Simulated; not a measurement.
Polarisabilities and homonuclear dispersion coefficients (atomic units). Code: a radial shooting solver on a logarithmic mesh with Libxc functionals. Model: scalar-relativistic Kohn-Sham, LDA (Slater exchange, VWN5 correlation), spin-unpolarised, spherical densities, finite nucleus; Fermi nuclear charge, rms radius of each element as measured or else 0.836 A^(1/3) + 0.57 fm. Response by self-consistent Sternheimer equations with the Hartree and adiabatic LDA kernel, the relativistic mass of each level held fixed and spin-orbit coupling left out. For heavy and open-shell atoms this level of theory can miss by tens of per cent. "Uncoupled" leaves out the induced potential. Quadrupole and octupole values are given only where no p, d or f shell is open.

species      configuration  alpha1 (bohr^3)  alpha1, uncoupled  alpha2 (bohr^5)  alpha3 (bohr^7)     C6     C8  recommended alpha1
Pa+           [Rn] 5f2 7s2            82.56              181.0                -                -   1094      -                   -
V             [Ar] 3d3 4s2            79.31              152.0                -                -  829.7      -           87 +/- 10
P3+               [Ne] 3s2            6.412              10.83            13.41            45.28  15.84  213.7                   -
Sn       [Kr] 4d10 5s2 5p2            63.31              93.72                -                -  687.9      -            53 +/- 6
Sm+           [Xe] 4f6 6s1            75.07              132.7                -                -  661.8      -                   -

Recommended values: Schwerdtfeger and Nagle, table of static dipole polarisabilities (2023 update), measured or computed.

Beside tabulated values, note that spin-unpolarised runs miss the spin-polarisation part of the exchange energy of open shells.

Cost: 5 timed runs behind this took 0.15 to 0.97 s of wall time each (median 0.56 s), on one thread (processor not recorded).
